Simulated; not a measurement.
Reactions of CF3GeNO (`O=C=[N][Ge]([F])([F])[F]`).

Isolated molecules relaxed with PBE0-D4/def2-TZVP; ΔE leaves out vibrations. CCSD(T)/CBS adds triple-zeta CCSD(T) − MP2 to the extrapolated MP2 energy (def2 sets, frozen cores). This one scheme is used for every species. Functionals use def2-TZVPP. For Br, Ge outer-core shells are correlated without core-valence functions, which leaves a few kJ/mol of doubt a bond. Scalar relativity is left out up to krypton. One conformer a species, not always the lowest. Close contacts that the SMILES don't draw, and that count in the energies: Ge···O 2.15 Å in `CC(=O)[O][Ge]([F])([F])[F]`.

```csv
reaction,MP2/CBS(def2) (kcal/mol),CCSD(T)/def2-SVP (kcal/mol),PBE-D4 (kcal/mol)
`O=C=[N][Ge]([F])([F])[F]` + dimethylamine → `C[N](C)[Ge]([F])([F])[F]` + `N=C=O`,1.7,2.0,1.3
`O=C=[N][Ge]([F])([F])[F]` + acetic acid → `CC(=O)[O][Ge]([F])([F])[F]` + `N=C=O`,2.9,5.1,0.6
`O=C=[N][Ge]([F])([F])[F]` + HBr → `[F][Ge]([F])([F])[Br]` + `N=C=O`,-6.9,-3.4,-9.8
`O=C=[N][Ge]([F])([F])[F]` + `C#N` → `N#[C][Ge]([F])([F])[F]` + `N=C=O`,11.9,12.3,8.9
```

Q: Give the CCSD(T)/CBS values in the same order. (An estimate is asked.)

A: the program gave: 1.8, 2.4, -6.4, 11.7 kcal/mol.

Largest T1 diagnostic: 0.018, for `N=C=O`.

Wall times of runs on species here: PBE0-D4/def2-TZVP vibrational analysis (10 runs), 3.5 s to 2.4 min each. They ran on 2 to 4 threads of various AMD EPYC, Arm Neoverse and Intel Xeon processors (where recorded), plus one NVIDIA H100 GPU for 2 of the runs. Some shared hosts and GPUs; development build.
